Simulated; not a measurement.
Results at the PBE0-D4/def2-TZVP geometry: LUMO energy (PBE0/def2-TZVPP) -0.92 eV; size of the dipole moment (ωB97M-V/def2-TZVPP) 0.76 D; HOMO energy (B3LYP/def2-TZVPP) -6.96 eV.

Problem. Which molecule gave them?
A. `NC[SiH2]N`
B. `C=C[SiH2]I`
C. `[SH][Al]1[CH2][SiH2]1`
D. `[SiH3]/C=C/I`

Solution. D. The others give `[SH][Al]1[CH2][SiH2]1`: -1.55, 0.52, -5.96; `NC[SiH2]N`: 0.75, 1.08, -6.62; `C=C[SiH2]I`: -1.14, 2.04, -7.27.

B3LYP here is the variant with VWN-RPA as its local correlation; programs differ in this.

Wall-clock times of runs on species here: PBE0-D4/def2-TZVP vibrational analysis (2 runs), 1.8 to 2.2 min each. They ran on 2 to 4 threads of AMD EPYC 7B13 (where recorded). Some shared hosts; development build.
